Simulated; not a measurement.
Reactions of C3H8AlCl, SMILES `CC(Cl)[CH2][AlH2]`.

Calculated with an electronic-structure code (gas phase, PBE0-D4/def2-TZVP geometries, no zero-point term in ΔE). CBS: MP2 limit from def2 TZ/QZ plus the TZ coupled-cluster correction, frozen cores. This one scheme is used for every species. DFT in def2-TZVPP. Each species was taken in one conformer, which may not be the lowest. Close contacts that the SMILES don't draw, and that count in the energies: Cl···Al 2.50 Å in `[CH3][Al]([CH3])[CH2]Cl`; Cl···Al 2.53 Å in `[AlH2][CH2]C(Cl)Cl`.

```csv
reaction,CCSD(T)/CBS(def2) (kcal/mol)
`CC(Cl)[CH2][AlH2]` + `C[SiH2]BN` → `C[SiH2]B[NH][AlH2]` + `CC(C)Cl`,?
`CC(Cl)[CH2][AlH2]` + CH₃OH → `CO[CH2][AlH2]` + `CCCl`,15.1
`CC(Cl)[CH2][AlH2]` + `FC1O[SiH2][SiH2]1` → `[AlH2][CH]1O[SiH2][SiH2]1` + `CC(Cl)CF`,4.5
`CC(Cl)[CH2][AlH2]` + H₂ → `CC[CH2][AlH2]` + HCl,-13.8
`CC(Cl)[CH2][AlH2]` + H₂ → `[CH3][AlH2]` + `CCCl`,?
`CC(Cl)[CH2][AlH2]` + acetonitrile → `N#C[CH2][AlH2]` + `CC(C)Cl`,-3.4
`CC(Cl)[CH2][AlH2]` + `CC(C)CCl` → `CC(C)[CH2][AlH2]` + `CC(Cl)CCl`,2.3
`CC(Cl)[CH2][AlH2]` → `[CH3][Al]([CH3])[CH2]Cl`,?
`CC(Cl)[CH2][AlH2]` + `N=C=CO` → `N=C=C[O][AlH2]` + `CC(C)Cl`,-36.9
`CC(Cl)[CH2][AlH2]` + HCl → `[AlH2][CH2]C(Cl)Cl` + CH₄,1.7
```

(1) Fill in the missing values. (An estimate is asked.)

Largest T1 diagnostic: 0.015, for `N=C=C[O][AlH2]`.

Answers

(1) The calculation gave: `CC(Cl)[CH2][AlH2]` + `C[SiH2]BN` → `C[SiH2]B[NH][AlH2]` + `CC(C)Cl`: -19.7 kcal/mol; `CC(Cl)[CH2][AlH2]` + H₂ → `[CH3][AlH2]` + `CCCl`: -13.5 kcal/mol; `CC(Cl)[CH2][AlH2]` → `[CH3][Al]([CH3])[CH2]Cl`: -20.6 kcal/mol.

Wall-clock times of runs on species here (2 to 16 atoms): PBE0-D4/def2-TZVPP single point (24 runs), 0.05 to 12 s each; PBE0-D4/def2-TZVP relaxation (24 runs), 0.15 s to 2.6 min each; CCSD(T)/def2-TZVPP single point (24 runs), 0.1 s to 27 min each; PBE0-D4/def2-TZVP vibrational analysis (19 runs), 0.15 s to 8.3 min each. They ran on 2 to 4 threads of various Arm Neoverse and Intel Xeon processors (where recorded). Some hosts were shared, and the program was a development build.
